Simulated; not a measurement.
Geometry optimisation, RHF/def2-SVP.

input.yaml

```yaml
crystal:
  periodic: [false, false, false]
  atoms:
    - { symbol: Ta, position_ang: [0.0, 0.0, 0.0] }
    - { symbol: O, position_ang: [2.37, 0.0, 0.0] }
    - { symbol: H, position_ang: [2.7071, -0.5308, 0.7903] }
    - { symbol: "N", position_ang: [0.0, 0.0, 2.16] }
    - { symbol: H, position_ang: [-0.2456, -0.8845, 2.69] }
    - { symbol: H, position_ang: [0.2456, 0.8845, 2.69] }
    - { symbol: Cl, position_ang: [0.0, 0.0, -2.47] }
    - { symbol: O, position_ang: [-1.01, 1.7493, 0.0] }
    - { symbol: H, position_ang: [-1.4859, 1.8638, 0.8834] }
    - { symbol: Cl, position_ang: [-1.235, -2.139, 0.0] }
    - { symbol: P, position_ang: [0.8892, -2.3291, -1.318] }
    - { symbol: H, position_ang: [0.5729, -3.4686, -0.5319] }
    - { symbol: H, position_ang: [0.2481, -2.4332, -2.5807] }
    - { symbol: H, position_ang: [2.1346, -1.1778, -0.6665] }
basis:
  gaussian: { orbitals: def2-SVP }
hamiltonian:
  xc: hf
relax:
  f_tol: 0.15
  max_steps: 25
  restrain:
    - { distance: [0, 10], at: 3.72, k: 30.0 }
    - { distance: [13, 1], at: 2.21, k: 30.0 }
    - { distance: [0, 1], at: 2.02, k: 30.0 }
    - { distance: [13, 10], at: 1.42, k: 30.0 }
```

Launched with:

```bash
$ dft run input.yaml --threads 4 --pin off --max-ram 5120MiB --backend cpu --events-out ev --progress --plain --runs-dir out
```

Where does it end, and by what steps?

It did not converge within its limit. The restraints hold the end off the free minimum; the threshold counts their pulls, which the force column leaves out. Restrained pairs: Ta1–P11 (2.82 → 3.74 Å), O2–H14 (1.37 → 2.22 Å), Ta1–O2 (2.37 → 1.97 Å), P11–H14 (1.82 → 1.42 Å). After 24 steps the energy has fallen by 7.604 eV (the restraints' own energy left out); H6 moved furthest, 1.92 Å.

```csv
step,energy less start (eV),largest force component (eV/Å),accepted
0,0.0000,4.366,yes
1,-0.8822,4.029,yes
2,-2.4599,3.970,yes
3,-4.2465,3.528,yes
4,-5.8717,1.869,yes
5,-6.7590,1.507,yes
6,-6.9781,1.583,yes
7,-7.1190,1.752,yes
8,-7.1903,1.720,yes
9,-7.2795,1.663,yes
10,-7.3413,1.624,yes
11,-7.4048,1.587,yes
12,-7.4442,1.657,yes
13,-7.4712,1.530,yes
14,-7.5031,1.816,yes
15,-7.5249,2.012,yes
16,-7.5249,1.637,no
17,-7.5384,1.855,yes
18,-7.5463,1.644,yes
19,-7.5625,1.660,yes
20,-7.5803,1.472,yes
21,-7.5394,1.782,no
22,-7.5924,1.368,yes
23,-7.5980,1.346,yes
24,-7.6041,1.261,yes
```

```xyz
14
Properties=species:S:1:pos:R:3
Ta -0.165 0.227 -0.017
O 1.775 0.511 0.153
H 2.444 0.798 -0.466
N 0.013 -0.796 1.653
H -0.671 -1.430 2.030
H 0.885 -0.844 2.149
Cl 0.153 0.305 -2.398
O -0.859 1.884 0.424
H -1.239 2.436 1.089
Cl -2.199 -0.976 -0.351
P 1.619 -2.915 -0.966
H 1.212 -3.424 0.294
H 0.310 -2.635 -1.438
H 1.916 -1.606 -0.511
```

The run took 82 s on 4 threads of Arm Neoverse V1, with other jobs on the host, peak memory 0.53 GiB.
